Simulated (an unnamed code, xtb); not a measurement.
**Ranking isomers of C4H4F4Si**

3 gas-phase structures of C4H4F4Si, from a drawn sample of its isomers (lower ones may exist). Each was relaxed with GFN2-xTB; where two conformers were screened, the lower at r2SCAN-D4/def2-SVP is listed:

A. `C=C=C(CF)[Si](F)(F)F`, a singlet
B. `F[C@@H]1CC=C1[Si](F)(F)F`, a singlet
C. `F[C@]1([Si](F)(F)F)[C@@H]2C[C@@H]21`, a singlet

Q: Which do you expect lowest at r2SCAN-D4/def2-SVP, and how would the others follow?

A: Calculated order at r2SCAN-D4/def2-SVP: B (0.0), A (5.2), C (15.0) kcal/mol.

Energies above the lowest of each column, in kcal/mol; the last columns are at B3LYP-D3(BJ)/def2-SVP geometries:

```json
{"structure": "B", "GFN2-xTB": "0.0", "HF/STO-3G": "0.0", "r2SCAN-D4/def2-SVP": "0.0", "B3LYP-D3(BJ)/def2-SVP": "0.0", "CCSD(T)/def2-SVP + ΔMP2/def2-TZVPP": "0.0"}
{"structure": "A", "GFN2-xTB": "12.2", "HF/STO-3G": "25.5", "r2SCAN-D4/def2-SVP": "5.2", "B3LYP-D3(BJ)/def2-SVP": "2.9", "CCSD(T)/def2-SVP + ΔMP2/def2-TZVPP": "4.8"}
{"structure": "C", "GFN2-xTB": "18.9", "HF/STO-3G": "28.1", "r2SCAN-D4/def2-SVP": "15.0", "B3LYP-D3(BJ)/def2-SVP": "19.1", "CCSD(T)/def2-SVP + ΔMP2/def2-TZVPP": "20.5"}
```

Every level run on B puts it lowest or level with the lowest. Flexible structures stand in one conformer each, not always the lowest. ΔMP2 is the change of the MP2 energy from the smaller to the larger basis.

Programs: unnamed code, xtb 6.7.1.

Wall-clock times with 13 atoms in the input: unnamed code (15 runs), 0.22 to 62 s each. They ran on 4 threads of Arm Neoverse V1. Each time covers all that its run computed. The hosts were shared with other jobs. The unnamed code was a development build.
